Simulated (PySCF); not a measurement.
Here is a job for PySCF.
```python
from pyscf import gto, scf, dft

mol = gto.Mole()
mol.atom = '''
    C    -0.00000000   -0.00000000   -1.10635751
    S     0.00000000    0.00000000    0.41488407
'''
mol.basis = '6-31g*'
mol.verbose = 4
mol.build()

mf = dft.RKS(mol)
mf.xc = 'pw91,pw91'
mf.kernel()
```

Q: What HOMO energy does PW91/6-31G* run with PySCF give?

A: -7.06 eV

Q: Give the Mulliken (on the basis functions themselves) charges in atom order at the level PW91/6-31G*.

A: C1 -0.12, S2 0.12

Q: What is the computed nuclear repulsion energy (PW91/6-31G*)?

A: 33.3944 Eh
